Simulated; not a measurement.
Results at the PBE0-D4/def2-TZVP geometry: LUMO energy (B3LYP/def2-TZVPP) -0.42 eV; HOMO energy (PBE0/def2-TZVPP) -7.18 eV; HOMO–LUMO gap (ωB97M-V/def2-TZVPP) 11.26 eV.

Each molecule was computed in one conformer, which needn't be the lowest.

(1) Which molecule gave them?
A. `B[SiH2]C#N`
B. `C/C=N\[SiH2]C`
C. `C/C=C/[SiH2]N`
D. `N=[CH][GaH][CH2]N`

## Answers

(1) C. The others give `B[SiH2]C#N`: -3.31, -9.01, 10.06; `N=[CH][GaH][CH2]N`: -1.85, -5.98, 8.41; `C/C=N\[SiH2]C`: -0.74, -6.75, 10.73.

B3LYP here is the variant with VWN-RPA as its local correlation; programs differ in this.

Wall times of runs on species here: PBE0-D4/def2-TZVP vibrational analysis (4 runs), 2.3 to 3.8 min each. They ran on 2 to 4 threads of various Arm Neoverse processors. Shared hosts; development build.
